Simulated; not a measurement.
Reactions of C2H5NO, SMILES `CNC=O`.

Calculated with an electronic-structure code (gas phase, PBE0-D4/def2-TZVP geometries, no zero-point term in ΔE). CCSD(T)/CBS adds triple-zeta CCSD(T) − MP2 to the extrapolated MP2 energy (def2 sets, frozen cores). This one scheme is used for every species, atoms too. Functionals use def2-TZVPP. Open shells (•) are unrestricted, without spin–orbit coupling. Spin–orbit coupling would lower the free atoms: a little for C, O. Elements past krypton have def2 core potentials. Bonds to Zr are less sure, by a few kJ/mol each and by 10 to 20 or more in all where they break to atoms, as the def2 sets lack core-valence functions. One conformer a species, not always the lowest.

```json
{"reaction": "`CNC=O` + `C#[C][Zr]([OH])([OH])[F]` → `C#[C][Zr]([OH])([F])[O]C` + `NC=O`", "B97M-V (kJ/mol)": "19", "LDA (SPW92) (kJ/mol)": "27"}
{"reaction": "`CNC=O` → `C=NCO`", "B97M-V (kJ/mol)": "121", "LDA (SPW92) (kJ/mol)": "132"}
{"reaction": "`CNC=O` → `C=C(N)O`", "B97M-V (kJ/mol)": "55", "LDA (SPW92) (kJ/mol)": "50"}
{"reaction": "`CNC=O` → 2 C• + 5 H• + N• + O•", "B97M-V (kJ/mol)": "3591", "LDA (SPW92) (kJ/mol)": "4187"}
{"reaction": "`CNC=O` → `CC(N)=O`", "B97M-V (kJ/mol)": "-48", "LDA (SPW92) (kJ/mol)": "-43"}
{"reaction": "`CNC=O` → `C/C=N/O`", "B97M-V (kJ/mol)": "174", "LDA (SPW92) (kJ/mol)": "179"}
{"reaction": "`CNC=O` → `NC1CO1`", "B97M-V (kJ/mol)": "132", "LDA (SPW92) (kJ/mol)": "128"}
{"reaction": "`CNC=O` + `OC(F)(F)F` → `O=COC(F)(F)F` + CH₃NH₂", "B97M-V (kJ/mol)": "64", "LDA (SPW92) (kJ/mol)": "81"}
{"reaction": "`CNC=O` → `N=CCO`", "B97M-V (kJ/mol)": "85", "LDA (SPW92) (kJ/mol)": "88"}
{"reaction": "`CNC=O` → `COC=N`", "B97M-V (kJ/mol)": "70", "LDA (SPW92) (kJ/mol)": "78"}
```

Task: Give the CCSD(T)/CBS values in the same order. (Estimate.)

Result: Computed: 24, 105, 51, 3582, -46, 170, 129, 63, 72, 65 kJ/mol.

Largest T1 diagnostic: 0.017, for `C#[C][Zr]([OH])([OH])[F]`.

Wall-clock times of runs on species here (6 to 12 atoms): PBE0-D4/def2-TZVPP single point (14 runs), 0.3 to 6 s each on 2 to 4 threads, plus one NVIDIA H100 GPU for one of the runs; PBE0-D4/def2-TZVP vibrational analysis (14 runs), 7 s to 2.8 min each on 2 to 4 threads, plus one NVIDIA H100 GPU for one of the runs. They ran on various AMD EPYC, Arm Neoverse and Intel Xeon processors (where recorded). Some hosts and some GPUs were shared with other jobs. The program was a development build.
